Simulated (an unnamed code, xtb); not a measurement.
# CH4FNSi+: 12 structures ranked

12 gas-phase structures of CH4FNSi+, found in a search over its isomers (lower ones may exist). Each was relaxed with GFN2-xTB:

A. the doublet with the links of `[H]/[C]=[NH+]\[SiH2]F`
B. the doublet with the links of `F/C=[NH+]/[SiH2]`
C. a doublet given by its coordinates
D. the doublet with the links of `[NH2+]=C[SiH]F`
E. the doublet with the links of `C[N][SiH+]F`
F. the doublet with the links of `[CH2][Si](=[NH2+])F`
G. a doublet given by its coordinates
H. the doublet with the links of `F/C=[NH+]\[SiH2]`
I. the doublet with the links of `[H]/[Si]=[NH+]\CF`
J. the doublet with the links of `C/[NH+]=[Si]/F`
K. the doublet with the links of `C=[NH+][SiH]F`
L. the doublet with the links of `C[Si+]([NH])F`

G (Å):

```csv
atom,x (Å),y (Å),z (Å)
C,-0.1487,2.1643,0.1715
F,-0.5304,0.0219,1.8680
N,1.1315,1.8548,0.5328
Si,-1.5405,1.1717,1.4069
H,-0.3754,3.2246,0.2678
H,-0.4099,1.7900,-0.8191
H,1.5467,0.9757,0.2613
H,1.6004,2.3679,1.2644
```

Close contacts (Å): C1–N3 1.37, C1–Si4 2.11, F2–Si4 1.60, C1–H5 1.09, C1–H6 1.09, N3–H7 1.01, N3–H8 1.01.

C (Å):

```xyz
8

C    -0.6630    2.1273   -2.4299
F    -2.2230    1.9269    0.8191
N    -1.3593    1.5892   -1.5880
Si   -2.3329    0.8636   -0.3432
H    -1.0585    2.8375   -3.1676
H     0.4165    1.9478   -2.5197
H    -3.6784    0.8449   -0.9001
H    -1.6302   -0.3630    0.0095
```

Close contacts (Å): C1–N3 1.22, F2–Si4 1.58, N3–Si4 1.74, C1–H5 1.10, C1–H6 1.10, Si4–H7 1.46, Si4–H8 1.46.

**Question.** Which do you expect lowest at r2SCAN-D4/def2-SVP, and how would the others follow?

**Answer.** Calculated order at r2SCAN-D4/def2-SVP: F (0.000), D (0.457), K (0.795), J (0.818), G (0.834), C (1.092), L (1.315), A (1.494), E (1.609), H (1.929), B (2.020), I (2.400) eV. Less than 1 kcal/mol parts K and J; J and G, so the order within those pairs means little.

Energies above the lowest of each column, in eV; the last columns are at PBE0-D3(BJ)/pcseg-1 geometries and were run for some of them only (a dash: not run or not comparable):

```json
{"structure": "F", "GFN2-xTB": "0.439", "HF/STO-3G": "0.000", "r2SCAN-D4/def2-SVP": "0.000", "PBE0-D3(BJ)/pcseg-1": "0.000", "CCSD(T)/def2-SVP + ΔMP2/def2-TZVPP": "0.000"}
{"structure": "D", "GFN2-xTB": "0.051", "HF/STO-3G": "1.191", "r2SCAN-D4/def2-SVP": "0.457", "PBE0-D3(BJ)/pcseg-1": "0.362", "CCSD(T)/def2-SVP + ΔMP2/def2-TZVPP": "0.766"}
{"structure": "K", "GFN2-xTB": "0.000", "HF/STO-3G": "0.890", "r2SCAN-D4/def2-SVP": "0.795", "PBE0-D3(BJ)/pcseg-1": "0.289", "CCSD(T)/def2-SVP + ΔMP2/def2-TZVPP": "0.485"}
{"structure": "J", "GFN2-xTB": "0.327", "HF/STO-3G": "0.117", "r2SCAN-D4/def2-SVP": "0.818", "PBE0-D3(BJ)/pcseg-1": "0.659", "CCSD(T)/def2-SVP + ΔMP2/def2-TZVPP": "–"}
{"structure": "G", "GFN2-xTB": "0.735", "HF/STO-3G": "0.677", "r2SCAN-D4/def2-SVP": "0.834", "PBE0-D3(BJ)/pcseg-1": "0.648", "CCSD(T)/def2-SVP + ΔMP2/def2-TZVPP": "–"}
{"structure": "C", "GFN2-xTB": "0.401", "HF/STO-3G": "0.575", "r2SCAN-D4/def2-SVP": "1.092", "PBE0-D3(BJ)/pcseg-1": "–", "CCSD(T)/def2-SVP + ΔMP2/def2-TZVPP": "–"}
{"structure": "L", "GFN2-xTB": "1.113", "HF/STO-3G": "0.674", "r2SCAN-D4/def2-SVP": "1.315", "PBE0-D3(BJ)/pcseg-1": "–", "CCSD(T)/def2-SVP + ΔMP2/def2-TZVPP": "–"}
{"structure": "A", "GFN2-xTB": "1.190", "HF/STO-3G": "1.133", "r2SCAN-D4/def2-SVP": "1.494", "PBE0-D3(BJ)/pcseg-1": "–", "CCSD(T)/def2-SVP + ΔMP2/def2-TZVPP": "–"}
{"structure": "E", "GFN2-xTB": "0.005", "HF/STO-3G": "1.253", "r2SCAN-D4/def2-SVP": "1.609", "PBE0-D3(BJ)/pcseg-1": "–", "CCSD(T)/def2-SVP + ΔMP2/def2-TZVPP": "–"}
{"structure": "H", "GFN2-xTB": "1.164", "HF/STO-3G": "1.081", "r2SCAN-D4/def2-SVP": "1.929", "PBE0-D3(BJ)/pcseg-1": "–", "CCSD(T)/def2-SVP + ΔMP2/def2-TZVPP": "–"}
{"structure": "B", "GFN2-xTB": "1.246", "HF/STO-3G": "1.101", "r2SCAN-D4/def2-SVP": "2.020", "PBE0-D3(BJ)/pcseg-1": "–", "CCSD(T)/def2-SVP + ΔMP2/def2-TZVPP": "–"}
{"structure": "I", "GFN2-xTB": "1.314", "HF/STO-3G": "1.095", "r2SCAN-D4/def2-SVP": "2.400", "PBE0-D3(BJ)/pcseg-1": "–", "CCSD(T)/def2-SVP + ΔMP2/def2-TZVPP": "–"}
```

CCSD(T)/def2-SVP + ΔMP2/def2-TZVPP puts F lowest of those it was run on; GFN2-xTB picks K. CCSD(T)/def2-SVP + ΔMP2/def2-TZVPP orders those it was run on as F (0.000), K (0.485), D (0.766) eV. Some further structures that were screened fall inside this span and aren't listed. Flexible structures stand in one conformer each, not always the lowest. Frequencies (PBE0-D3(BJ)/pcseg-1) were run for D, F, K alone. The ΔMP2 step shifts differences by up to 0.279 eV, which makes them less sure. Open shells are spin-unrestricted, some with notable spin contamination. ΔMP2 is the change of the MP2 energy from the smaller to the larger basis.

Over these structures GFN2-xTB departs from r2SCAN-D4/def2-SVP by 0.388 eV on average once a common shift is removed. The r2SCAN-D4/def2-SVP energy: about 1 s on a shared host (unnamed code).

Hardware for the timed runs behind this: 2 threads of Intel Xeon 6975P-C (Granite Rapids). The machines were shared, and the unnamed code was a development build.
